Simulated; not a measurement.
Reaction (substitution at a C–In bond): `[CH3][InH][CH2][SiH3]` + `[CH3][Ge]([OH])([OH])[Cl]` → `C[O][Ge]([CH3])([OH])[Cl]` + `[SiH3][CH2][InH2]`

Isolated molecules relaxed with PBE0-D4/def2-TZVP; ΔE leaves out vibrations. CCSD(T)/CBS is the MP2 limit (def2-TZVPP, def2-QZVPP) plus CCSD(T) − MP2 in def2-TZVPP, frozen cores. Functionals use def2-TZVPP. B3LYP here is the variant with VWN-RPA as its local correlation; programs differ in this. Elements past krypton have def2 core potentials. For Ge, In outer-core shells are correlated without core-valence functions, which leaves a few kJ/mol of doubt a bond. Scalar relativity is left out up to krypton. Each species was taken in one conformer, which may not be the lowest.

`[CH3][InH][CH2][SiH3]`:

Cartesian coordinates in Å:
```
C -0.678 2.288 -0.736
In -1.103 0.599 0.530
C -0.357 -1.349 -0.066
Si 1.436 -1.581 0.362
H 0.280 2.722 -0.438
H -0.597 1.981 -1.779
H -1.443 3.059 -0.643
H -1.989 0.729 2.011
H -0.959 -2.121 0.419
H -0.480 -1.441 -1.149
H 1.650 -1.421 1.830
H 2.268 -0.547 -0.318
H 1.974 -2.917 -0.024
```

`[CH3][Ge]([OH])([OH])[Cl]`:

Z-matrix (Å, degrees):
```
C
Ge 1 1.920
H 1 1.089 2 109.8
H 1 1.090 2 109.4 3 -120.3
H 1 1.090 2 108.9 3 120.0
O 2 1.758 1 108.2 3 175.1
O 2 1.767 1 114.1 3 -64.2
Cl 2 2.164 1 111.5 3 54.6
H 6 0.961 2 112.8 1 168.5
H 7 0.960 2 112.1 1 117.7
```

`C[O][Ge]([CH3])([OH])[Cl]`:

Cartesian coordinates in Å:
```
C -2.120 -0.600 -0.171
O -1.121 0.257 0.340
Ge 0.554 0.073 -0.162
C 1.618 1.340 0.808
O 1.090 -1.588 0.107
Cl 0.638 0.363 -2.306
H -1.904 -1.651 0.049
H -2.236 -0.482 -1.254
H -3.063 -0.333 0.309
H 1.608 1.071 1.865
H 1.198 2.337 0.682
H 2.641 1.321 0.436
H 1.097 -2.107 -0.701
```

`[SiH3][CH2][InH2]`:

Z-matrix (Å, degrees):
```
Si
C 1 1.860
H 1 1.491 2 110.4
H 1 1.490 2 113.1 3 120.7
H 1 1.491 2 110.4 3 -118.5
In 2 2.161 1 112.9 3 59.1
H 2 1.093 1 109.3 3 179.8
H 2 1.094 1 109.3 3 -61.5
H 6 1.726 2 119.1 1 -89.8
H 6 1.726 2 119.1 1 90.2
```

```json
{"level": "r2SCAN-D4", "ΔE (kJ/mol)": "75.5", "difference from CCSD(T)/CBS": "-7.0"}
{"level": "PBE0-D4", "ΔE (kJ/mol)": "75.0", "difference from CCSD(T)/CBS": "-7.5"}
{"level": "ωB97X-V", "ΔE (kJ/mol)": "69.4", "difference from CCSD(T)/CBS": "-13.1"}
{"level": "ωB97M-V", "ΔE (kJ/mol)": "74.4", "difference from CCSD(T)/CBS": "-8.1"}
{"level": "B3LYP", "ΔE (kJ/mol)": "72.8", "difference from CCSD(T)/CBS": "-9.7"}
{"level": "MP2/def2-TZVPP", "ΔE (kJ/mol)": "88.2", "difference from CCSD(T)/CBS": "5.7"}
{"level": "SCS-MP2/def2-TZVPP", "ΔE (kJ/mol)": "80.0", "difference from CCSD(T)/CBS": "-2.5"}
{"level": "HF/CBS(def2)", "ΔE (kJ/mol)": "61.2", "difference from CCSD(T)/CBS": "-21.3"}
{"level": "MP2/CBS(def2)", "ΔE (kJ/mol)": "92.5", "difference from CCSD(T)/CBS": "10.0"}
{"level": "CCSD/CBS(def2)", "ΔE (kJ/mol)": "81.1", "difference from CCSD(T)/CBS": "-1.4"}
{"level": "CCSD(T)/CBS", "ΔE (kJ/mol)": "82.5", "difference from CCSD(T)/CBS": "0"}
```

Largest T1 diagnostic among the species: 0.013.

In def2-TZVPP, CCSD(T) changes the Hartree–Fock value by +17.3 kJ/mol (the triples alone add +1.5 kJ/mol) and MP2 changes it by +27.3 kJ/mol.

CCSD(T)/CBS has its own doubt, a few kJ/mol and more with outer-core shells, so smaller differences from it don't rank the levels.

Wall times of runs on species here (10 to 13 atoms): PBE0-D4/def2-TZVPP single point (4 runs), 4.2 to 7.5 s each on 2 to 4 threads, plus one NVIDIA H100 GPU for one of the runs; wB97X-V/def2-TZVPP single point (4 runs), 10 to 14 s each on 2 to 4 threads, plus one NVIDIA H100 GPU for one of the runs; B97M-V/def2-TZVPP single point (2 runs), 11 to 16 s each on 2 to 4 threads; MP2/def2-QZVPP single point (4 runs), 6 to 33 s each on 2 to 4 threads, plus one NVIDIA H100 GPU for one of the runs; PBE0-D4/def2-TZVP relaxation (4 runs), 45 to 96 s each on 2 to 4 threads, plus one NVIDIA H100 GPU for one of the runs; CCSD(T)/def2-TZVPP single point (4 runs), 9 s to 5.3 min each on 2 to 4 threads, plus one NVIDIA H100 GPU for one of the runs. They ran on AMD EPYC 7R13 or Arm Neoverse V1 (where recorded). Some hosts and some GPUs were shared, so the times are rough. The program was a development build.
